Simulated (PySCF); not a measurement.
These 3 structures share the formula C4H4F2O. Computed with PBE0-D3(BJ)/def2-SVP geometry optimisation, gas phase in PySCF 2.14.0. One conformer each; no zero-point energy, no entropy. No frequencies were run at this level. Point groups hold within 0.08 Å.

Problem. Rank from lowest to highest electronic energy at this level (kcal/mol).
A. `[CH3:1][O:2][C:3]([F:4])=[C:5]=[CH:6][F:7]` with C1–O2–C3–F4 179°
B. `[CH2:1]=[CH:2][O:3][CH:4]=[C:5]([F:6])[F:7]` with C1–C2–O3–C4 -10°, C2–O3–C4–C5 131°
C. `[CH3:1][O:2][C:3]1=[C:4]([F:5])[C@@H:6]1[F:7]` with C1–O2–C3–C4 179°

Solution. B (0.0), A (11.3), C (28.6).

As drawn, the lowest has two fluorines on one carbon, which the highest lacks; the highest has a three-membered ring, which the lowest lacks.

```json
{"SMILES": "C=COC=C(F)F", "E (Eh)": "-428.89583", "E rel (kcal/mol)": "0.0", "dipole (D)": "1.36", "point group": "C1", "A, B, C (MHz)": "6267, 1447, 1298"}
{"SMILES": "COC(F)=C=CF", "E (Eh)": "-428.87786", "E rel (kcal/mol)": "11.3", "dipole (D)": "2.60", "point group": "C1", "A, B, C (MHz)": "4078, 1629, 1232"}
{"SMILES": "COC1=C(F)[C@@H]1F", "E (Eh)": "-428.85029", "E rel (kcal/mol)": "28.6", "dipole (D)": "2.84", "point group": "C1", "A, B, C (MHz)": "3821, 1981, 1376"}
```

Time and hardware: 3 timed runs behind this (PBE0-D3(BJ)/def2-SVP geometry optimisation; inputs of 11 atoms) took 46 to 85 s of wall time each, on one thread of Arm Neoverse V1 (where recorded). Some hosts were shared, so the times are rough.
